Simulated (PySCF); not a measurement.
C₄H₁₄B₂, neutral, multiplicity 1. Atoms are numbered in the order given.

```xyz
20

B      0.0000     0.0000     0.9174
B      0.0000     0.0000    -0.9174
H     -0.9770     0.0000     0.0000
C      0.0000     1.3713     1.7214
H      0.8818     1.4186     2.3838
H      0.0000     2.2771     1.0985
H     -0.8818     1.4186     2.3838
C      0.0000    -1.3713     1.7214
H      0.8818    -1.4186     2.3838
H     -0.8818    -1.4186     2.3838
H      0.0000    -2.2771     1.0985
H      0.9770     0.0000     0.0000
C      0.0000     1.3713    -1.7214
H      0.8818     1.4186    -2.3838
H     -0.8818     1.4186    -2.3838
H      0.0000     2.2771    -1.0985
C      0.0000    -1.3713    -1.7214
H      0.8818    -1.4186    -2.3838
H      0.0000    -2.2771    -1.0985
H     -0.8818    -1.4186    -2.3838
```
Charge 0, spin multiplicity 1.

Coordinates come from a B3LYP-D3(BJ)/def2-SVP optimisation. The isomer is the one that the SMILES or the coordinates give; other isomers of the formula were not compared.

These are CAM-B3LYP/def2-TZVP run with PySCF values and carry that method's errors.

ESP charges are fitted to the potential on shells at 1.4 to 2.0 van der Waals radii. Atomic charges (e):

| atom | ESP fit | Löwdin | meta-Löwdin | Mulliken |
|---|---|---|---|---|
| B1 | ___ | -0.62 | 0.07 | 0.02 |
| B2 | ___ | -0.62 | 0.07 | 0.02 |
| H3 | ___ | 0.27 | 0.12 | 0.06 |
| C4 | ___ | -0.25 | -0.44 | -0.39 |
| H5 | ___ | 0.15 | 0.12 | 0.12 |
| H6 | ___ | 0.13 | 0.11 | 0.11 |
| H7 | ___ | 0.15 | 0.12 | 0.12 |
| C8 | ___ | -0.25 | -0.44 | -0.39 |
| H9 | ___ | 0.15 | 0.12 | 0.12 |
| H10 | ___ | 0.15 | 0.12 | 0.12 |
| H11 | ___ | 0.13 | 0.11 | 0.11 |
| H12 | ___ | 0.27 | 0.12 | 0.06 |
| C13 | ___ | -0.25 | -0.44 | -0.39 |
| H14 | ___ | 0.15 | 0.12 | 0.12 |
| H15 | ___ | 0.15 | 0.12 | 0.12 |
| H16 | ___ | 0.13 | 0.11 | 0.11 |
| C17 | ___ | -0.25 | -0.44 | -0.39 |
| H18 | ___ | 0.15 | 0.12 | 0.12 |
| H19 | ___ | 0.13 | 0.11 | 0.11 |
| H20 | ___ | 0.15 | 0.12 | 0.12 |

Question: Complete the blanks. (An estimate is asked for; the answer gives what the named calculation found.)

Answer: 
- B1, ESP fit: 0.71
- B2, ESP fit: 0.71
- H3, ESP fit: -0.10
- C4, ESP fit: -0.82
- H5, ESP fit: 0.18
- H6, ESP fit: 0.16
- H7, ESP fit: 0.18
- C8, ESP fit: -0.82
- H9, ESP fit: 0.18
- H10, ESP fit: 0.18
- H11, ESP fit: 0.16
- H12, ESP fit: -0.10
- C13, ESP fit: -0.82
- H14, ESP fit: 0.18
- H15, ESP fit: 0.18
- H16, ESP fit: 0.16
- C17, ESP fit: -0.82
- H18, ESP fit: 0.18
- H19, ESP fit: 0.16
- H20, ESP fit: 0.18

Question: Give the Mayer and Wiberg (Löwdin basis) orders of the bonds. (The exact figures need the calculation; the answer reports its results.)

Answer: 
| bond | Mayer | Wiberg |
|---|---|---|
| B1–B2 | 0.48 | 0.87 |
| B1–H3 | 0.48 | 0.42 |
| B2–H3 | 0.48 | 0.42 |
| B1–C4 | 1.01 | 1.26 |
| C4–H5 | 0.95 | 0.86 |
| C4–H6 | 0.98 | 0.87 |
| C4–H7 | 0.95 | 0.86 |
| B1–C8 | 1.01 | 1.26 |
| C8–H9 | 0.95 | 0.86 |
| C8–H10 | 0.95 | 0.86 |
| C8–H11 | 0.98 | 0.87 |
| B1–H12 | 0.48 | 0.42 |
| B2–H12 | 0.48 | 0.42 |
| B2–C13 | 1.01 | 1.26 |
| C13–H14 | 0.95 | 0.86 |
| C13–H15 | 0.95 | 0.86 |
| C13–H16 | 0.98 | 0.87 |
| B2–C17 | 1.01 | 1.26 |
| C17–H18 | 0.95 | 0.86 |
| C17–H19 | 0.98 | 0.87 |
| C17–H20 | 0.95 | 0.86 |
